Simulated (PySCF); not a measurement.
Al(H)(NMe2)(SH) (C₂H₈AlNS), SMILES [N](C)([AlH][SH])C. Atoms are numbered in the order given.

```xyz
13

Al    -0.8558    -0.3508     0.0000
H     -2.4341    -0.3646     0.0000
N      0.0498     1.1763     0.0000
C      1.4977     1.2567     0.0000
C     -0.5915     2.4766     0.0000
H      1.8778     1.7926     0.8920
H      1.8778     1.7926    -0.8920
H      1.9478     0.2510     0.0000
H     -0.3123     3.0724    -0.8915
H     -0.3123     3.0724     0.8915
H     -1.6889     2.3725     0.0000
S      0.3216    -2.1918     0.0000
H     -0.7608    -2.9946     0.0000
```

Geometry optimised at ωB97X-D3(BJ)/def2-SVP. The structure was generated by enumeration; whether it is a known compound was not checked. Other conformers were not sampled.

All values below come from PBE/def2-TZVP in PySCF.

ESP charges are fitted to the potential on shells at 1.4 to 2.0 van der Waals radii. Atomic charges (e):

| atom | meta-Löwdin | ESP fit | IAO | Löwdin | Mulliken |
|---|---|---|---|---|---|
| Al1 | 0.57 | ___ | 0.73 | -0.18 | 0.27 |
| H2 | -0.13 | -0.17 | -0.19 | -0.10 | -0.09 |
| N3 | -0.38 | ___ | -0.48 | 0.00 | -0.13 |
| C4 | -0.24 | -0.67 | -0.31 | -0.33 | -0.30 |
| C5 | -0.24 | -0.44 | -0.31 | -0.33 | -0.30 |
| H6 | 0.10 | 0.17 | 0.13 | 0.11 | 0.11 |
| H7 | 0.10 | 0.17 | 0.13 | 0.11 | 0.11 |
| H8 | 0.12 | 0.25 | 0.14 | 0.13 | 0.13 |
| H9 | 0.10 | 0.13 | 0.13 | 0.11 | 0.11 |
| H10 | 0.10 | 0.13 | 0.13 | 0.11 | 0.11 |
| H11 | 0.12 | 0.13 | 0.15 | 0.13 | 0.13 |
| S12 | -0.35 | -0.42 | -0.37 | 0.18 | -0.34 |
| H13 | 0.12 | ___ | 0.12 | 0.07 | 0.16 |

Task: Fill in the missing entries. (The exact figures need the calculation; the answer reports its results.)

Result: 
- Al1, ESP fit: 0.38
- N3, ESP fit: 0.13
- H13, ESP fit: 0.20
